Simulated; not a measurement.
Computed order of ionisation of protactinium. At each step one electron was removed from each of the four highest sub-shells of the ion before, moves of one valence electron (up to charge 6) and the configuration listed by NIST were tried, and the lowest configuration was kept. Level of theory: scalar-relativistic Kohn-Sham, PBEsol, spin-polarised, spherical densities, finite nucleus; Fermi nuclear charge, rms radius of each element as measured or else 0.836 A^(1/3) + 0.57 fm (a radial shooting solver on a logarithmic mesh with Libxc functionals). Open shells are filled with parallel spins first.

species,lowest configuration found,NIST configuration,margin to the next tried (eV),IE (eV),NIST IE (eV),kind
Pa,[Rn] 5f2 6d1 7s2,same,0.613,5.691,5.9,semi-emp.
Pa+,[Rn] 5f2 7s2,same,0.287,12.089,11.9,semi-emp.
Pa2+,[Rn] 5f3,[Rn] 5f2 6d1 lies 0.484 eV higher,0.086,18.734,18.6,semi-emp.
Pa3+,[Rn] 5f2,same,3.515,31.488,30.9,semi-emp.
Pa4+,[Rn] 5f1,same,6.975,45.670,44.3,theory
Pa5+,[Rn],same,16.624,76.173,72,theory
Pa6+,[Hg] 6p5,same,26.771,88.620,85,theory
Pa7+,[Hg] 6p4,same,27.699,101.18,99,theory
Pa8+,[Hg] 6p3,same,28.702,117.76,111,theory
Pa9+,[Hg] 6p2,same,25.767,131.33,137,theory
Pa10+,[Hg] 6p1,same,27.593,144.90,153,theory
Pa11+,[Hg],same,29.750,190.72,187,theory
Pa12+,[Xe] 4f14 5d10 6s1,same,65.745,208.18,203,theory
Pa13+,[Xe] 4f14 5d10,same,67.485,295.84,292,theory

Reference values: NIST Atomic Spectra Database (exp. = measured, semi-emp. = semi-empirical, theory = theoretical value adopted there). Open shells are spherical and high-spin; term and fine-structure splittings are not resolved. Spin-orbit splitting is averaged out at the scalar-relativistic level.

Beside tabulated values, note that scalar-relativistic runs lack spin-orbit coupling.

Time and hardware: 15 timed runs behind this took 0.26 to 3.5 s of wall time each (median 0.27 s), on one thread (processor not recorded).
